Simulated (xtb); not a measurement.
Input for xtb, for selenium dioxide in its triplet state (an excited state; the ground state is a singlet):
```
$ xtb mol.xyz --gfn 2 --uhf 2 --opt vtight --json

# file mol.xyz
3

O     -1.31958826     0.24435726     0.00322082
Se     0.04388011    -0.57652584    -0.05068274
O      1.23743316     0.35129039     0.04097612
```

Problem. What does this run give for the dipole moment, total energy at the end of the optimisation?

Solution. 
```yaml
dipole_moment: 2.58 D
total_energy_at_the_end_of_the_optimisation: -303.4446 eV
```
